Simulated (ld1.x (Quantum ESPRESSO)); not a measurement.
# Logarithmic derivatives: cobalt, TM

ld1.x (Quantum ESPRESSO) 7.5 input, shortened:

```
&input
   title='Co', zed=27., rel=1, dft='PZ', iswitch=3,
   config='[Ar] 3d7 4s2 4p0'
 /
 &inputp
   pseudotype=2, tm=.true., lloc=0,
   nlcc=.true., new_core_ps=.true., rcore=1.35
 /
3
4P  2  1   0.00   0.00  2.90  2.90  0.0
3D  3  2   7.00   0.00  1.35  1.35  0.0
4S  1  0   2.00   0.00  2.55  2.55  0.0
 &test
   configts(1)='3d7 4s2 4p0'
 /
```

The phase is arctan(r·u′/u) with u = r·R(r), unwrapped; energies in Ry, scanned from -3 to 5 Ry. A pole is an energy at which the radial function vanishes at the test radius. The pseudo phase is shifted by a multiple of π to meet the all-electron one at the reference energy, and phase errors are pseudo minus all-electron; the curves can meet again beyond the range given. Levels narrower than the energy grid can be missing from the lists of poles.

Problem. For each channel, where are the poles, and over which energies does the pseudopotential scatter like the atom?

Solution.

```json
{"channel": "s", "radius (bohr)": "3.15", "reference energy (Ry)": "-0.42", "poles, all-electron": "0.36", "poles, pseudo": "0.34, 4.21", "unbroken range about the reference energy with phases within 0.05 rad": "below 1.5", "phase error 1 Ry above the reference energy (rad)": "-0.007"}
{"channel": "p", "radius (bohr)": "3.15", "reference energy (Ry)": "-0.10", "poles, all-electron": "1.14", "poles, pseudo": "1.13", "unbroken range about the reference energy with phases within 0.05 rad": "the whole range", "phase error 1 Ry above the reference energy (rad)": "-0.001"}
{"channel": "d", "radius (bohr)": "3.15", "reference energy (Ry)": "-0.62", "poles, all-electron": "-0.58, 2.57", "poles, pseudo": "-0.58, 3.10", "unbroken range about the reference energy with phases within 0.05 rad": "below 0.4", "phase error 1 Ry above the reference energy (rad)": "+0.039"}
```

Phases in the d channel:

| E (Ry) | all-electron | pseudo |
| --- | --- | --- |
| -3.00 | 1.392 | 1.392 |
| -2.52 | 1.376 | 1.376 |
| -2.04 | 1.355 | 1.355 |
| -1.56 | 1.325 | 1.325 |
| -1.08 | 1.268 | 1.269 |
| -0.60 | -1.469 | -1.468 |
| -0.12 | -1.925 | -1.917 |
| 0.36 | -2.151 | -2.115 |
| 0.84 | -2.943 | -2.703 |
| 1.32 | -4.185 | -3.965 |
| 1.80 | -4.529 | -4.430 |
| 2.28 | -4.660 | -4.589 |
| 2.76 | -4.741 | -4.671 |
| 3.24 | -4.811 | -4.727 |
| 3.72 | -4.898 | -4.774 |
| 4.20 | -5.063 | -4.822 |
| 4.68 | -5.699 | -4.882 |

Time and hardware: the calculation behind this took 2.4 s of wall time on one thread (processor not recorded).
